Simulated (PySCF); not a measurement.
# Calibrating a computed gas-phase acidity (ΔG)

Energies: ωB97X-D3(BJ)/ma-def2-TZVP (PySCF, density fitting, integration grid level 2) on PBE0-D3(BJ)/ma-def2-SVP structures. The prefix ma- adds one diffuse s and one diffuse p function on all atoms but H. ωB97X-D3(BJ) is ωB97X-V with D3(BJ) in place of VV10. Thermal corrections: GFN2-xTB frequencies, unscaled, ideal gas at 298.15 K and 1 bar, quasi-RRHO entropy. These were taken at the GFN2-xTB minima.

| molecule | computed / kJ/mol | measured / kJ/mol |
| --- | --- | --- |
| 4,4,4-trifluorobutyric acid, `O=C(O)CCC(F)(F)F` (C4H5F3O2) | 1388 | 1379 |
| 3-fluorophenol, `Oc1cccc(F)c1` (C6H5FO) | 1415 | 1409 |
| resorcinol, `Oc1cccc(O)c1` (C6H6O2) | 1432 | 1418 |
| `Nc1cccc(O)c1` (C6H7NO) | 1446 | 1439 |
| 4-aminobenzonitrile, `N#Cc1ccc(N)cc1` (C7H6N2) | 1446 | 1429 |
| isopropyl acetate, `CC(=O)OC(C)C` (C5H10O2) | 1545 | ? |
| 3-methylpyridine, `Cc1cccnc1` (C6H7N) | 1571 | 1552 |
| m-xylene, `Cc1cccc(C)c1` (C8H10) | 1592 | 1564 |
| p-xylene, `Cc1ccc(C)cc1` (C8H10) | 1598 | 1568 |

Task: Fit a straight line to the complete rows and predict the measured value of isopropyl acetate, `CC(=O)OC(C)C` (C5H10O2).

Result: measured = 125.0 + 0.905·computed (8 points, rms 4 kJ/mol, correlation 0.999). At 1545 this gives 1523 kJ/mol; the measured value is 1528 kJ/mol, so the fit is off by 5.

Measured values: NIST Chemistry WebBook, evaluated or the median of agreeing entries.

m-xylene, p-xylene: the gap is larger than usual, and may come from another state, site, conformer or species, from the functional or basis, or from an outlying measurement.

(isopropyl acetate) Structures, frequencies and single points took 11 min of wall time on 1 thread of Arm Neoverse V1 (shared host), launched as `OMP_NUM_THREADS=1 python redox_run.py task.json out`.
